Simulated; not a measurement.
The radon ion Rn2+, configuration [Hg] 6p4.

Calculated with a radial shooting solver on a logarithmic mesh with Libxc functionals: scalar-relativistic Kohn-Sham, BP86, spin-polarised, spherical densities, point nucleus; open shells are filled with parallel spins first (spin-orbit coupling, left out, can overturn this in heavy ions).

Energy parts (eV):
| part | energy |
|---|---|
| total | -641044.34 |
| kinetic | 735750.02 |
| electron-nucleus | -1607253.88 |
| Hartree | 241927.29 |
| exchange-correlation | -11467.77 |

Orbitals (lengths in bohr, moments of r in powers of bohr; r(max) is where P^2 peaks; r(90%) holds 90 % of the orbital's charge):
orbital	occ.	eigenvalue (eV)	r(90%)	r(max)	<r>
1s up	1	-98683.94	0.0277	0.009114	0.01503
1s down	1	-98683.89	0.0277	0.009114	0.01503
2s up	1	-17985.86	0.0985	0.05338	0.06321
2s down	1	-17985.84	0.0985	0.05338	0.06321
2p up	3	-15247.38	0.0947	0.04490	0.05799
2p down	3	-15247.34	0.0947	0.04490	0.05799
3s up	1	-4426.299	0.239	0.1507	0.1631
3s down	1	-4426.269	0.239	0.1507	0.1631
3p up	3	-3652.299	0.248	0.1519	0.1660
3p down	3	-3652.265	0.248	0.1519	0.1660
3d up	5	-2912.387	0.233	0.1239	0.1506
3d down	5	-2912.356	0.233	0.1239	0.1506
4s up	1	-1070.541	0.510	0.3373	0.3565
4s down	1	-1070.490	0.510	0.3373	0.3565
4p up	3	-817.2407	0.552	0.3576	0.3816
4p down	3	-817.1871	0.552	0.3576	0.3816
4d up	5	-539.4830	0.592	0.3622	0.3988
4d down	5	-539.4233	0.592	0.3622	0.3987
4f up	7	-236.8247	0.639	0.3207	0.4071
4f down	7	-236.7591	0.639	0.3207	0.4071
5s up	1	-221.7520	1.09	0.7192	0.7683
5s down	1	-221.6113	1.09	0.7193	0.7684
5p up	3	-147.8154	1.25	0.8004	0.8704
5p down	3	-147.6757	1.25	0.8005	0.8699
5d up	5	-66.2368	1.59	0.9346	1.075
5d down	5	-65.9582	1.58	0.9342	1.070
6s up	1	-41.2287	2.59	1.632	1.809
6s down	1	-39.9826	2.58	1.621	1.800
6p up	3	-25.7110	3.22	1.984	2.237
6p down	1	-24.2870	3.25	1.976	2.247

The highest occupied level is 6p down at -24.287 eV. The density falls to 0.001 e/bohr^3 at r = 4.00 bohr.

Run on one thread of a shared host, so times are rough (Arm Neoverse N1): 0.44 s of CPU time, 0.44 s wall, 15 iterations on 2587 mesh points.
